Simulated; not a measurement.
The multiplicity was assumed; other spin states weren't computed.

Cartesian coordinates (Å):
```xyz
36

B     -4.8356    -0.0022    -0.5014
B     -4.1501     1.4197    -0.2994
B     -3.3078     2.8818    -0.2968
B     -2.4207     4.1880    -0.4958
B     -4.1480    -1.4235    -0.3019
B     -3.3261    -0.0016     0.1484
B     -2.5189     1.4525     0.3347
B     -1.6644     2.8793     0.1492
B     -0.8463     4.3050    -0.2956
B     -3.3037    -2.8845    -0.3010
B     -2.5166    -1.4547     0.3307
B     -1.6625    -0.0009     0.6134
B     -0.8316     1.4384     0.6100
B     -0.0016     2.9079     0.3363
B      0.8410     4.3054    -0.2973
B     -2.4152    -4.1898    -0.4994
B     -1.6613    -2.8814     0.1489
B     -0.8305    -1.4398     0.6126
B      0.8303     1.4399     0.6126
B      1.6612     2.8814     0.1489
B      2.4153     4.1898    -0.4993
B     -0.8410    -4.3054    -0.2971
B      0.0015    -2.9079     0.3365
B      0.8315    -1.4384     0.6105
B      1.6624     0.0010     0.6136
B      2.5165     1.4548     0.3311
B      3.3037     2.8845    -0.3007
B      0.8463    -4.3050    -0.2950
B      1.6644    -2.8793     0.1499
B      2.5188    -1.4524     0.3353
B      3.3260     0.0016     0.1490
B      4.1481     1.4235    -0.3012
B      2.4208    -4.1880    -0.4949
B      3.3078    -2.8818    -0.2959
B      4.1502    -1.4197    -0.2985
B      4.8357     0.0022    -0.5004
```
Charge 0, spin multiplicity 1.

**Question.** Predict the LUMO, HOMO and total energy from PBE-D3(BJ)/def2-SVPD // PBE0-D3(BJ)/def2-SVP.

**Answer.** 
| Quantity | Value |
|---|---|
| LUMO | -4.54 eV |
| HOMO | -5.64 eV |
| total energy | -892.5879 Ha |
